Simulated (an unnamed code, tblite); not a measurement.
Species of one formula, Sn₁₈H₂₈ (singlet), each relaxed with PBE-D4/def2-SVP in the unnamed code.

In the def2 sets Sn takes a core potential; there is no spin–orbit coupling. The xTB rows come from tblite. Correlated methods freeze 72 core orbitals; core or outer-core shells of Sn are correlated, in sets that lack core-valence functions. Single mean-field runs in def2-SVP, def2-TZVP are fitted with def2-universal-jkfit.

Other spin states weren't relaxed.

A:

```xyz
46

Sn    1.789    4.877   -0.705
Sn   -2.069    3.297   -2.987
Sn    3.630    0.819    0.305
Sn    1.306    0.460   -1.284
Sn    2.545   -2.859    1.984
Sn    0.628   -1.448    3.507
Sn    0.494   -4.370   -1.503
Sn   -1.423    2.512    1.552
Sn   -2.673   -1.667    0.447
Sn   -1.672   -1.233   -3.917
Sn    4.046    3.615    0.423
Sn   -0.169    2.854   -0.947
Sn   -3.424    0.963   -3.796
Sn    0.410    1.377    3.382
Sn   -0.512   -1.721   -1.381
Sn    1.478   -5.260    0.980
Sn   -1.872   -2.631    2.966
Sn   -3.670    0.892    1.074
H     1.220    6.185    0.285
H     2.176    5.535   -2.264
H    -1.221    3.955   -4.354
H    -3.191    4.512   -2.456
H     4.973    0.000   -0.427
H     3.471    0.224    1.924
H     1.931    0.489   -2.919
H     2.942   -2.027    0.508
H     4.022   -3.039    2.877
H     1.049   -1.798    5.165
H     1.778   -4.404   -2.674
H    -0.793   -5.360   -2.127
H    -1.903    4.046    2.227
H    -3.914   -2.679   -0.242
H    -0.424   -0.900   -5.076
H    -2.525   -2.639   -4.478
H     5.490    4.059   -0.431
H     4.243    4.104    2.076
H    -4.193    1.253   -5.328
H    -4.680    0.612   -2.652
H     1.960    2.115    3.096
H    -0.057    1.857    4.989
H     0.212   -5.911    1.964
H     2.685   -6.490    0.772
H    -1.743   -4.362    3.020
H    -3.038   -2.156    4.164
H    -4.610    1.588   -0.209
H    -4.700    0.753    2.468
```

B:

```
atom   x (Å)   y (Å)   z (Å)
 Sn1   2.322  -3.771  -1.560
 Sn2   4.153   2.140  -0.472
 Sn3  -1.424  -1.601  -2.738
 Sn4   0.077   2.573  -2.333
 Sn5  -1.663  -5.772  -0.666
 Sn6   0.201  -2.644   2.249
 Sn7  -4.047  -2.216   0.870
 Sn8   1.145   1.671   2.823
 Sn9  -2.427   3.848   1.163
Sn10   1.663   5.773   0.666
Sn11  -0.286  -4.180  -2.529
Sn12   1.980   0.644  -1.476
Sn13   1.947  -1.634   0.246
Sn14   2.973   3.504   1.685
Sn15  -2.496  -0.272  -0.466
Sn16  -0.579   4.805  -0.727
Sn17  -2.108  -4.128   1.571
Sn18  -1.431   1.261   1.696
 H19   3.422  -3.365  -2.838
 H20   2.908  -5.209  -0.781
 H21   4.777   3.272  -1.634
 H22   5.462   1.128   0.049
 H23  -0.262  -0.597  -3.554
 H24  -2.825  -1.658  -3.772
 H25   0.808   3.113  -3.820
 H26  -1.420   1.812  -2.781
 H27  -0.710  -7.166  -0.262
 H28  -3.180  -6.335  -1.295
 H29   1.296  -3.645   3.162
 H30  -0.306  -1.377   3.326
 H31  -5.253  -2.930  -0.158
 H32  -4.844  -1.572   2.268
 H33   1.988   0.162   3.009
 H34   0.719   2.187   4.431
 H35  -4.038   3.812   0.521
 H36  -2.432   4.865   2.572
 H37   2.736   6.658  -0.374
 H38   1.154   6.846   1.932
 H39  -0.349  -4.875  -4.125
 H40   2.484  -0.105  -2.976
 H41   3.446  -1.391   1.116
 H42   4.091   3.931   2.951
 H43  -3.587   0.900  -1.173
 H44  -1.225   6.012  -1.805
 H45  -2.517  -5.070   2.978
 H46  -2.344   0.593   3.032
```

C:

Cartesian coordinates in Å:
```
Sn -1.709 -1.563 0.255
Sn 4.989 -1.843 -2.011
Sn -4.190 -0.898 3.735
Sn 2.189 -0.101 0.786
Sn -5.644 -0.024 -0.664
Sn 1.308 0.424 -1.879
Sn -1.787 1.230 0.836
Sn 4.846 2.772 -1.054
Sn -2.438 -2.832 2.669
Sn -3.833 -1.992 -1.554
Sn -6.397 -0.600 1.997
Sn 3.929 -2.312 0.559
Sn 2.597 -1.520 -3.468
Sn 6.397 0.606 -1.996
Sn -2.559 1.394 3.546
Sn 3.792 2.116 1.477
Sn -3.950 2.230 -0.677
Sn 2.462 2.911 -2.552
H -0.163 -2.090 -0.359
H 6.012 -3.121 -2.602
H -4.738 -1.248 5.349
H 0.873 -0.371 1.898
H -7.057 0.144 -1.665
H -0.429 0.405 -2.038
H -0.279 2.040 0.499
H 5.784 4.237 -1.076
H -3.187 -4.374 2.394
H -1.077 -3.077 3.719
H -4.454 -3.610 -1.457
H -3.362 -1.697 -3.199
H -7.341 -2.059 2.019
H -7.422 0.674 2.589
H 3.079 -3.825 0.608
H 5.127 -2.330 1.816
H 1.708 -3.010 -3.531
H 2.840 -0.974 -5.098
H 7.814 0.443 -1.002
H 6.947 0.957 -3.607
H -1.203 1.279 4.624
H -3.395 2.875 3.895
H 5.002 1.706 2.651
H 2.854 3.432 2.113
H -3.483 2.638 -2.298
H -4.658 3.640 0.047
H 2.720 3.066 -4.261
H 1.484 4.249 -2.035
```

**Question.** Estimate which lies lowest at each level, and how far above it the others are (eV).

**Answer.** 
```json
{"level": "GFN1-xTB", "A": "0.00", "B": "0.25", "C": "1.12"}
{"level": "GFN2-xTB", "A": "0.00", "B": "0.43", "C": "1.58"}
{"level": "HF/def2-SVP", "A": "0.00", "B": "0.80", "C": "0.29"}
{"level": "PBE-D4/def2-SVP", "A": "0.00", "B": "0.44", "C": "0.47"}
{"level": "PBE-D4/def2-TZVP", "A": "0.00", "B": "0.42", "C": "0.43"}
{"level": "r2SCAN-D4/def2-SVP", "A": "0.00", "B": "0.48", "C": "0.44"}
{"level": "PBE0-D4/def2-SVP", "A": "0.00", "B": "0.48", "C": "0.45"}
{"level": "PBE0-D4/def2-TZVP", "A": "0.00", "B": "0.46", "C": "0.40"}
{"level": "PBE-QIDH/def2-SVP", "A": "0.00", "B": "0.56", "C": "0.35"}
{"level": "MP2/def2-SVP", "A": "0.00", "B": "0.57", "C": "0.47"}
```
Point groups (tolerance 0.1 Å): A not assigned, B D2, C D2d. B and C have the same bonds, so they are conformers or stereoisomers.

Run times (inputs of 46 atoms), wall time on AMD EPYC 7R13: r2SCAN-D4/def2-SVP single point in the unnamed code (3 runs), 8 to 8.5 s each on one NVIDIA H100 GPU, with 4 threads; PBE-D4/def2-SVP single point in the unnamed code (3 runs), 9 to 9.5 s each on one NVIDIA H100 GPU, with 4 threads; PBE0-D4/def2-SVP single point in the unnamed code (3 runs), 13 to 18 s each on one NVIDIA H100 GPU, with 4 threads; PBE0-D4/def2-TZVP single point in the unnamed code (3 runs), 16 to 20 s each on one NVIDIA H100 GPU, with 4 threads; MP2/def2-SVP single point in the unnamed code (3 runs), 23 to 24 s each on one NVIDIA H100 GPU, with 4 threads. The hosts and some GPUs were shared, and the unnamed code was a development build.
